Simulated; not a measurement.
Cartesian coordinates (Å):
```xyz
73

Si    -0.0061    -0.0114     0.0002
Si    -1.3599    -1.3644     1.3556
Si    -1.3596     1.3582    -1.3386
Si     1.3653    -1.3570    -1.3438
Si     1.3554     1.3612     1.3269
Si    -2.7100    -2.7675     0.0295
Si    -2.6951    -0.0023    -2.7257
Si    -2.7373     0.0168     2.6810
Si    -2.7743     2.7519    -0.0376
Si     0.0070    -2.7155    -2.7119
Si    -0.0214    -2.7141     2.7482
Si     0.0195     2.7177    -2.6835
Si    -0.0224     2.7233     2.6713
Si     2.7455    -2.7219    -0.0085
Si     2.7331    -0.0029    -2.7036
Si     2.6865     0.0066     2.7243
Si     2.7748     2.7422     0.0163
Si    -4.0382    -1.4893    -1.4727
Si    -4.1087     1.4814     1.4345
Si    -1.4485    -4.0929    -1.4620
Si    -1.4493    -1.4704    -4.0885
Si    -1.4945     1.4900     4.0430
Si    -1.5025     4.0872     1.4325
Si     1.4597    -4.0521     1.4865
Si     1.4434    -1.4512     4.0998
Si     1.4841     1.4761    -4.0545
Si     1.5055     4.0815    -1.4520
Si     4.0655    -1.4621     1.4896
Si     4.1017     1.4616    -1.4558
H     -3.5624     0.8816    -3.5968
H     -3.6110    -0.8579     3.5560
H      0.8934    -3.5909    -3.5731
H     -0.9116    -3.5669     3.6210
H     -0.8579     3.5991    -3.5471
H      0.8514     3.6046     3.5385
H      3.5940    -0.8831    -3.5786
H      3.5636     0.8954     3.5803
H     -4.6685    -2.4484    -2.4599
H     -5.1682    -0.7744    -0.7785
H     -5.2209     0.7594     0.7211
H     -4.7443     2.4406     2.4139
H     -2.4185    -4.7143    -2.4432
H     -0.7225    -5.2173    -0.7746
H     -2.4232    -2.4460    -4.7080
H     -0.7248    -0.7693    -5.2039
H     -2.4679     2.4672     4.6605
H     -0.7836     0.7767     5.1594
H     -2.4582     4.7224     2.4156
H     -0.7900     5.2024     0.7130
H      0.7414    -5.1773     0.7897
H      2.4224    -4.6852     2.4682
H      0.7386    -0.7280     5.2144
H      2.4237    -2.4163     4.7259
H      0.7626     0.7702    -5.1695
H      2.4557     2.4506    -4.6792
H      0.8012     5.2028    -0.7338
H      2.4620     4.7077    -2.4401
H      4.6750    -2.4324     2.4779
H      5.1996    -0.7474     0.8054
H      5.2107     0.7374    -0.7406
H      4.7407     2.4222    -2.4316
N     -3.5549    -3.8247     1.1605
H     -4.1125    -4.5889     0.7653
H     -4.0911    -3.3581     1.9003
N      3.8328     3.7905     0.9597
H      4.5508     3.3267     1.5265
H      3.3739     4.5146     1.5229
N     -3.8270     3.8034    -0.9835
H     -4.5433     3.3401    -1.5531
H     -3.3640     4.5251    -1.5463
N      3.8069    -3.5662    -1.1372
H      3.3416    -4.0999    -1.8797
H      4.5657    -4.1286    -0.7382
```
Charge 0, multiplicity 1.

### Question
Predict the vertical ionisation energy (Delta-SCF), HOMO, total energy, dipole moment and HOMO–LUMO gap from PBE0-D3(BJ)/def2-SVP // PBE-D3(BJ)/def2-SVP.

### Answer

| Item | Value |
|---|---|
| vertical ionisation energy (Delta-SCF) | 7.44 eV |
| HOMO | -6.54 eV |
| total energy | -8632.5446 Ha |
| dipole moment | 1.21 D |
| HOMO–LUMO gap | 4.88 eV |
